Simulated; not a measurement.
All-electron atom: Fl in [Rn] 5f14 6d10 7s2 7p2 (a chosen configuration; the ground configuration is not known). Calculated with a radial shooting solver on a logarithmic mesh with Libxc functionals: scalar-relativistic Kohn-Sham, PBE, spin-polarised, spherical densities, finite nucleus; open shells are filled with parallel spins first (spin-orbit coupling, left out, can overturn this in heavy ions); Fermi nuclear charge, rms radius 6.1 fm (estimated from 0.836 A^(1/3) + 0.57 fm).

Local quantities along the radius. ELF = 1/(1 + alpha^2) is the electron localisation function; alpha = (tau - tau_W)/tau_unif compares the Pauli kinetic energy density with that of the uniform gas (summed over spins); r v_xc is r times the local exchange-correlation potential of spin up (hartree bohr); -r V(r) is the screened charge that the Kohn-Sham potential of spin up presents (atomic units). tau is taken from the large components.

r (bohr),ELF,alpha,r v_xc,-r V(r)
0.001371,0.999,0.02422,-0.2583,112.7
0.001888,0.999,0.03550,-0.2994,112.2
0.002621,0.997,0.05702,-0.3468,111.5
0.003609,0.990,0.1003,-0.3947,110.7
0.005011,0.961,0.2026,-0.4397,109.4
0.0069,0.832,0.4496,-0.4737,107.9
0.009579,0.504,0.9921,-0.4976,105.8
0.01319,0.333,1.416,-0.5264,103.2
0.01831,0.503,0.9937,-0.6422,99.83
0.02522,0.733,0.6034,-0.7945,95.70
0.03501,0.697,0.6593,-0.8793,90.44
0.04821,0.392,1.246,-0.8799,84.21
0.06692,0.472,1.058,-1.025,76.73
0.09216,0.694,0.6634,-1.236,68.38
0.1279,0.415,1.186,-1.196,58.88
0.1762,0.496,1.008,-1.355,49.16
0.2446,0.687,0.6753,-1.529,39.27
0.3368,0.308,1.500,-1.272,30.18
0.4676,0.601,0.8145,-1.493,21.86
0.6439,0.557,0.8919,-1.494,14.78
0.8939,0.445,1.117,-1.345,9.298
1.231,0.564,0.8795,-1.297,5.596
1.709,0.511,0.9789,-1.160,3.158
2.353,0.435,1.139,-1.010,1.844
3.267,0.419,1.178,-0.8625,1.153
4.499,0.427,1.159,-0.6725,0.7514
6.245,0.216,1.905,-0.4903,0.5031
8.6,0.027,6.011,-0.3752,0.3762
11.94,0.001,43.45,-0.1574,0.1574

On this mesh the ELF has minima near r = 0.013, 0.057, 0.15, 0.34, 0.89 bohr, which separate the shells, and maxima near 0.030 (0.76), 0.092 (0.69), 0.24 (0.69), 0.55 (0.65), 1.2 (0.56), 3.8 (0.44).

Run time: the calculation behind this needed 0.37 s on one thread (processor not recorded).
